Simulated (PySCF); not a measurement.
Dipole moment and polarisability of `[SiH3]CC1C=C1`

C4H8Si.
Numbering: `[SiH3:1][CH2:2][CH:3]1[CH:4]=[CH:5]1` (hydrogens: H6, H7, H8 on Si1; H9, H10 on C2; H11 on C3; H12 on C4; H13 on C5)

Structure used (GFN2-xTB), in Å, numbered top down from 1:
```xyz
13
C4H8Si angstrom
Si     1.9402   -0.0869    0.3018
C      0.3773   -0.0931   -0.7824
C     -0.8688   -0.4500    0.0031
C     -1.5964    0.5893    0.7998
C     -2.1849    0.2059   -0.2948
H      3.1073    0.2218   -0.5281
H      2.1118   -1.4036    0.9189
H      1.8046    0.9283    1.3490
H      0.4982   -0.8042   -1.6036
H      0.2400    0.8904   -1.2373
H     -0.8655   -1.4762    0.3681
H     -1.5734    1.2026    1.6669
H     -2.9946    0.2763   -0.9793
```

Level: B3LYP/def2-SVPD (PySCF), static field, nuclei fixed, core orbitals frozen in the response. The polarisability tensor in these axes (au):

```
x   86.13 -3.91  2.87
y   -3.91 63.52  2.82
z    2.87  2.82 68.39
```

Question: Diagonalise the tensor; give its mean and Δα, where Δα² is half the sum of the squared differences of the eigenvalues.

Answer: Principal values 61.31, 69.63 and 87.09 au; mean 72.68 au = 10.77 Å³ = 11.98 × 10⁻⁴⁰ C²·m²/J; Δα = 22.79 au (31 % of the mean).

Question: What is the dipole moment, and where does it point?

Answer: (-0.89, 0.21, -0.29) D, 0.96 D in size, pointing from the negative to the positive side. Measured along this direction, the outermost atoms are H6 and H7 at the negative end and H13 at the positive end.

Question: In TDDFT the mean static polarisability is Σ f/ω² over all singlet excitations (ω in hartree). How much of it do the 8 lowest give? Their energies (eV) and oscillator strengths: 5.76, 0.0051; 6.22, 0.0481; 6.74, 0.0185; 7.09, 0.0151; 7.16, 0.0355; 7.22, 0.0058; 7.30, 0.0172; 7.47, 0.0113.

Answer: They add up to 2.54 au, 3.5 % of the 72.68 au; the largest single term is 0.92 au, from the state at 6.22 eV. Terms in order: 0.11, 0.92, 0.30, 0.22, 0.51, 0.08, 0.24, 0.15 au. Higher excitations give the rest. The strengths listed sum to 0.157.

Question: Molar refractivity from α?

Answer: Lorentz–Lorenz: R = (4π/3)N_A α = 2.5225 cm³/(mol·Å³) × 10.77 Å³ = 27.2 cm³/mol, in the limit of long wavelengths.

Question: Orientational against electronic polarisability at 273 K (dilute gas, rigid molecules)?

Answer: In Gaussian units μ²/3kT = 8.11 Å³ against 10.77 Å³, a ratio of 0.75; the Debye molar polarisation (4π/3)N_A(α + μ²/3kT) is 47.6 cm³/mol, leaving out the vibrational part.

Question: Find the Langevin capture rate constant for NH4+ (18.034 u) meeting this molecule (84.040 u), k = 2.342 × 10⁻⁹ cm³/s × √(α in Å³ / reduced mass in u).

Answer: The reduced mass is 14.85 u, so k = 1.99 × 10⁻⁹ cm³/s. The formula leaves out the permanent dipole, which adds to the capture rate.

One conformer (not necessarily the lowest) at the GFN2-xTB geometry, without solvent, vibrations or thermal averaging.

Time and hardware: the TDDFT B3LYP/def2-SVPD run behind this (13 atoms in its input) needed 19 s of wall time on one thread of Arm Neoverse V2, with a peak memory of 0.69 GiB. The host was shared with other jobs, which can slow a run.
